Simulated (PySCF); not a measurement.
Several molecules and their computed UV-vis stick spectra, shuffled. The calculation used PySCF, TDDFT wB97X-D/def2-SVPD, vertical, gas phase, core orbitals frozen in the response. Geometries: PBE0-D3(BJ)/def2-SVP; one conformer of each isolated species. Triplets are in the Tamm–Dancoff approximation. Ions are computed without counter-ions or solvent.

A. `OB(O)[C@@H]1CCN([SiH3])C1`
B. `Cn1cc[n+](C)[c-]1->[Cu][C](F)(F)F`
C. `[OH2]->[Cu+]<-[OH2]`
D. `C=C(/C=C\C#N)CC`
E. `N#C[C@@H]1CC=CCC1`

Lowest singlet levels (six at most, fewer where fewer were computed) with oscillator strengths:

1. 5.09 eV (f 0.604); 6.09 eV (f 0.003); 6.52 eV (f 0.000); 6.60 eV (f 0.007); 6.68 eV (f 0.004); 7.06 eV (f 0.002); T1 2.85 eV
2. 5.77 eV (f 0.000); 6.51 eV (f 0.021); 6.71 eV (f 0.048); 7.02 eV (f 0.008); 7.17 eV (f 0.034); 7.40 eV (f 0.025); T1 5.62 eV
3. 6.93 eV (f 0.125); 7.28 eV (f 0.168); 7.69 eV (f 0.000); 7.97 eV (f 0.000); 8.02 eV (f 0.002); 8.09 eV (f 0.003)
4. 4.91 eV (f 0.000); 5.24 eV (f 0.000); 5.25 eV (f 0.000); 5.27 eV (f 0.000); 5.43 eV (f 0.000); 6.73 eV (f 0.080); T1 4.20 eV
5. 4.41 eV (f 0.042); 5.24 eV (f 0.026); 5.33 eV (f 0.005); 5.36 eV (f 0.118); 5.43 eV (f 0.001); 5.46 eV (f 0.066); T1 4.14 eV

Question: Match each spectrum to its molecule.

Answer: 1 = D, 2 = A, 3 = E, 4 = C, 5 = B.
- A: S1 at 5.77 eV, HOMO→LUMO+1 (51%), HOMO→LUMO (35%), HOMO→LUMO+2 (9%); Löwdin shares by element: HOMO nitrogen 53%, carbon 14% or more, silicon 9% (atoms not listed hold the other 24%); LUMO boron 44%, oxygen 18%, hydrogen 7% or more (atoms not listed hold the other 32%); HOMO -8.23 and LUMO 1.40 eV.
- B: S1 at 4.41 eV, HOMO→LUMO (86%), HOMO-2→LUMO (10%); for S1 the Löwdin share of copper is 43% in HOMO and 31% in LUMO; HOMO -7.93 and LUMO 0.87 eV.
- C: S1 at 4.91 eV, HOMO-1→LUMO (87%), HOMO-1→LUMO+4 (8%); for S1 the Löwdin share of copper is 87% in HOMO-1 and 60% in LUMO; HOMO -14.30 and LUMO -3.90 eV.
- D: S1 at 5.09 eV, HOMO→LUMO (97%); Löwdin shares by element: HOMO carbon 72% or more (atoms not listed hold the other 28%); LUMO carbon 60% or more, nitrogen 11% (atoms not listed hold the other 30%); HOMO -8.99 and LUMO -0.42 eV.
- E: S1 at 6.93 eV, HOMO→LUMO (84%), HOMO→LUMO+1 (8%); Löwdin shares by element: HOMO carbon 83% or more (atoms not listed hold the other 17%); LUMO carbon 61% or more (atoms not listed hold the other 39%); HOMO -9.32 and LUMO 1.71 eV.

Run times: 5 timed runs behind this (TDDFT wB97X-D/def2-SVPD; inputs of 7 to 21 atoms) took 49 s to 5.6 min of wall time each (median 2.9 min), on one thread of Arm Neoverse N1 or Arm Neoverse V1 (where recorded). Some hosts were shared with other jobs, which can slow a run.
